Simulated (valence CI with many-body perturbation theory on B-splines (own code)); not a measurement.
## Ra LXXIII: fill in the table

Computed by valence CI with perturbative core correlation (CI+MBPT): six valence electrons over a frozen Dirac-Fock core [Ne], radial functions for each j: 9 s, 9 p, 8 d, 6 f, 3 g, 1 h, with the one-electron correlation potential Σ1, the two-electron term Σ2, the three-electron term Σ3, Breit, model QED; selected CI, second order for the rest, scaled by the run's own slope (own B-spline code, finite nucleus).

The last digits are not significant, and no measured levels were compared; by estimate large intervals hold to a few tenths of a per cent, small ones and those within an open d or f shell to about a per cent. Among the levels kept, up to 1200 cm⁻¹ of a level comes from second order outside the variational space, and about a tenth of that is noise between levels of different J, which matters for small intervals.

```
                         Level  E (eV)
    (3s^2 3p1/2^2 3p3/2^2) J=2    0.00
    (3s^2 3p1/2^2 3p3/2^2) J=0   24.87
(3s^2 3p1/2^2 3p3/2 3d3/2) J=2  294.26
(3s^2 3p1/2^2 3p3/2 3d3/2) J=1  305.55
(3s^2 3p1/2^2 3p3/2 3d3/2) J=3  305.60
(3s^2 3p1/2^2 3p3/2 3d3/2) J=0  305.76
(3s^2 3p1/2^2 3p3/2 3d5/2) J=4  478.06
(3s^2 3p1/2^2 3p3/2 3d5/2) J=2       ?
(3s^2 3p1/2^2 3p3/2 3d5/2) J=3  510.53
(3s^2 3p1/2^2 3p3/2 3d5/2) J=1  525.33
    (3s^2 3p1/2^2 3d3/2^2) J=2       ?
    (3s^2 3p1/2^2 3d3/2^2) J=0  633.16
(3s^2 3p1/2^2 3d3/2 3d5/2) J=3  791.92
(3s^2 3p1/2^2 3d3/2 3d5/2) J=2       ?
(3s^2 3p1/2^2 3d3/2 3d5/2) J=4  810.94
(3s^2 3p1/2^2 3d3/2 3d5/2) J=1  812.58
      (3s^2 3p1/2 3p3/2^3) J=1       ?
      (3s^2 3p1/2 3p3/2^3) J=2       ?
    (3s^2 3p1/2^2 3d5/2^2) J=4  993.10
    (3s^2 3p1/2^2 3d5/2^2) J=2       ?
```

Levels are named by their leading jj configuration (3d3/2^4 stands for four electrons in 3d with j = 3/2), which in mixed levels can hold well under half, so a name can repeat and another be missing.

**Question.** The levels stand in rising order. What does the calculation give for the missing energies?

**Answer.** (3s^2 3p1/2^2 3p3/2 3d5/2) J=2 488.55; (3s^2 3p1/2^2 3d3/2^2) J=2 601.39; (3s^2 3p1/2^2 3d3/2 3d5/2) J=2 805.59; (3s^2 3p1/2 3p3/2^3) J=1 815.57; (3s^2 3p1/2 3p3/2^3) J=2 826.83; (3s^2 3p1/2^2 3d5/2^2) J=2 1005.31.

Cost: the calculation behind this needed 7.6 min of wall time on one thread of Intel Xeon at 2.3 GHz. The host was shared with other jobs, which can slow a run.
